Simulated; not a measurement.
Basis-set extrapolation for `C=CB1C[SiH2]1` (PBE0-D4/def2-TZVP geometry, frozen core). Multiplicity 1, RHF reference.

|  | def2-TZVPP | def2-QZVPP |
| --- | --- | --- |
| HF | -431.269697 | -431.284757 |
| MP2 correlation | -0.709914 | -0.755446 |
| CCSD(T) correlation | -0.796451 | not run |

Energies in hartree. Use E(X) = E(∞) + A·exp(−7.88·√X) for Hartree–Fock and E(X) = E(∞) + B·X^(−2.97) for correlation, with X = 3 and 4, and add CCSD(T) minus MP2 of the smaller set to the MP2 limit.

Task: What is the CCSD(T) energy at the basis-set limit?

Result: HF limit: -431.284757 + (-0.015060) × 0.13774 = -431.28683. MP2 limit: -0.755446 + (-0.045532) × 0.74074 = -0.78917. Higher-order term: -0.796451 − (-0.709914) = -0.08654. Total: -432.16254 hartree, 60.5 kcal/mol below CCSD(T)/def2-TZVPP.

Wall-clock times of runs on this molecule (12 atoms): PBE0-D4/def2-TZVPP single point, 2.9 s; CCSD(T)/def2-TZVPP single point, 2.4 min. They ran on 4 threads of Arm Neoverse V2. The hosts were shared with other jobs. The program was a development build.
